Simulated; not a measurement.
Trend from Fe3+ to Hs3+: ionisation energy by Delta-SCF between NIST ground configurations, and size. All-electron calculation, Dirac Kohn-Sham, BLYP, spin-unpolarised, spherical densities, point nucleus; open shells fill j = l - 1/2 first. Program: a radial shooting solver on a logarithmic mesh with Libxc functionals.

species      configuration  configuration of the ion  IE (eV)  NIST (eV)       kind  r at 0.001 e/bohr^3 (bohr)
Fe3+              [Ar] 3d5                  [Ar] 3d4   52.936      54.91       exp.                        2.76
Ru3+              [Kr] 4d5                  [Kr] 4d4   44.107         45     theory                        3.24
Os3+         [Xe] 4f14 5d5             [Xe] 4f14 5d4   40.542         41     theory                        3.41
Hs3+     [Rn] 5f14 6d4 7s1             [Rn] 5f14 6d4   37.749       37.7  semi-emp.                        3.76

Reference values: NIST Atomic Spectra Database (exp. = measured, semi-emp. = semi-empirical, theory = theoretical value adopted there). Spin polarisation and multiplet splitting are left out, so open shells lie too high by an amount that depends on their filling.

Beside tabulated values, note that spin-unpolarised runs miss the spin-polarisation part of the exchange energy of open shells.

Time and hardware: 8 timed runs behind this needed 0.08 to 0.22 s of wall time each (median 0.14 s), on one thread (processor not recorded).
